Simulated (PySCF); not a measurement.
Job file and geometry (Å, from PBE0-D3(BJ)/def2-SVP) of an NMR shielding run on `InChI=1S/C3H8GeSi/c1-2-4-3-5/h1H,3-4H2,5H3`, GIAO PBE/pcSseg-2 NMR shielding, non-relativistic, gas phase in PySCF; density fitting, a coarse starting grid and PySCF grid level 2 are the driver's defaults:

```
$ OMP_NUM_THREADS=1 python probes_run.py task.json out

{"job": {"kind": "nmr", "xc": "PBE", "basis": "pcSseg-2", "pop": false}, "charge": 0, "multiplicity": 1}
C      2.860724    -0.085757     0.885220
C      1.916908     0.480439     0.367276
Ge     0.417058     1.324328    -0.449489
C     -0.873940    -0.051892    -0.956163
Si    -1.519286    -1.096742     0.470437
H      3.697930    -0.577771     1.348941
H     -0.193887     2.302180     0.569042
H      0.911601     2.097243    -1.684714
H     -1.718846     0.444218    -1.461831
H     -0.388207    -0.707798    -1.697527
H     -2.207570    -0.225607     1.473116
H     -2.501424    -2.111406    -0.023822
H     -0.396178    -1.809621     1.148610
```

Question: Write the output of this run.

Answer: 
```
coarse grid: 49144 points
cycle   1  E = -2484.8585701323  dE = -4.999e-01  |g| = 1.420e+00  |ddm| = 2.645e+00
cycle   2  E = -2484.5639153815  dE =  2.947e-01  |g| = 2.026e+00  |ddm| = 1.464e+00
cycle   3  E = -2485.0168664774  dE = -4.530e-01  |g| = 2.188e-01  |ddm| = 1.124e+00
cycle   4  E = -2485.0182738046  dE = -1.407e-03  |g| = 1.974e-01  |ddm| = 2.599e-01
cycle   5  E = -2485.0267568301  dE = -8.483e-03  |g| = 7.131e-02  |ddm| = 1.456e-01
cycle   6  E = -2485.0280971176  dE = -1.340e-03  |g| = 1.607e-02  |ddm| = 5.159e-02
cycle   7  E = -2485.0281559136  dE = -5.880e-05  |g| = 3.056e-03  |ddm| = 1.233e-02
cycle   8  E = -2485.0281585727  dE = -2.659e-06  |g| = 8.853e-04  |ddm| = 3.824e-03
final grid: 101568 points
cycle   9  E = -2485.0281583328  dE =  1.067e-07  |g| = 1.253e-03  |ddm| = 5.536e-03
cycle  10  E = -2485.0281574991  dE =  8.337e-07  |g| = 2.148e-03  |ddm| = 3.099e-03
cycle  11  E = -2485.0281586677  dE = -1.169e-06  |g| = 6.457e-04  |ddm| = 1.933e-03
cycle  12  E = -2485.0281587719  dE = -1.042e-07  |g| = 1.220e-04  |ddm| = 4.410e-04
cycle  13  E = -2485.0281587758  dE = -3.958e-09  |g| = 1.967e-05  |ddm| = 8.803e-05
cycle  14  E = -2485.0281587759  dE = -9.913e-11  |g| = 5.587e-06  |ddm| = 2.225e-05
converged SCF energy = -2485.0281587759

GIAO shielding tensors (ppm)
atom      isotropic    diamagn.    paramagn.     s11        s22        s33       span
  0 C       77.721     264.665    -186.945     -8.278     -6.143    247.583    255.861
  1 C       91.776     257.897    -166.121     -9.601     -3.353    288.281    297.881
  2 Ge    1454.086    2757.433   -1303.347   1385.909   1426.972   1549.377    163.468
  3 C      188.231     245.042     -56.811    177.293    191.144    196.255     18.962
  4 Si     395.293     879.037    -483.745    364.587    375.466    445.825     81.238
  5 H       29.140      32.092      -2.952     23.964     24.252     39.206     15.242
  6 H       26.655      29.127      -2.473     20.853     21.691     37.420     16.567
  7 H       26.378      28.037      -1.659     19.815     21.512     37.807     17.991
  8 H       31.120      29.192       1.928     25.491     28.521     39.347     13.856
  9 H       30.931      30.434       0.497     25.830     28.740     38.225     12.395
 10 H       27.162      29.217      -2.055     23.888     25.523     32.074      8.185
 11 H       26.941      28.319      -1.378     23.603     24.619     32.600      8.998
 12 H       26.853      30.102      -3.249     23.039     26.622     30.899      7.860
```

Question: Turn these shieldings into chemical shifts. Shifts are taken against calculated references (same method and geometry level): $^{13}$C (179.39 ppm), $^{29}$Si (323.43 ppm), $^{1}$H (31.18 ppm) vs TMS; $^{73}$Ge (1269.89 ppm) vs GeMe4.

Answer: Averaging equivalent atoms: C 0: 101.7; C 1: 87.6; C 3: -8.8; Ge 2: -184; Si 4: -71.9; H 6/7: 4.66; H 10/11/12: 4.19; H 5: 2.04; H 8/9: 0.15 ppm. 

Relativistic effects, spin–orbit coupling among them, are left out; they matter for Ge and for the light atoms bonded to it.

Size and cost of the density-fitted run: 326 basis functions, 55 s wall time on 1 thread of an Arm Neoverse V2, shared host; peak memory 1.4 GiB.
